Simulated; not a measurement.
Harmonic frequencies (cm⁻¹) at PBE0-D4/def2-TZVP from the program: 178, 309, 388, 399, 633, 721, 867, 945, 997, 1009, 1165, 1260, 1416, 1647, 2601, 2697, 3160, 3257.

Task: Which molecule is it?
A. `BC(=C)Cl`
B. `ClC1BC1`
C. `OBCCl`
D. `N#CB(N)O`

Result: A.

Wall times of runs on species here: PBE0-D4/def2-TZVP vibrational analysis (4 runs), 54 s to 1.7 min each. They ran on 2 threads of various Arm Neoverse and Intel Xeon processors. Shared hosts; development build.
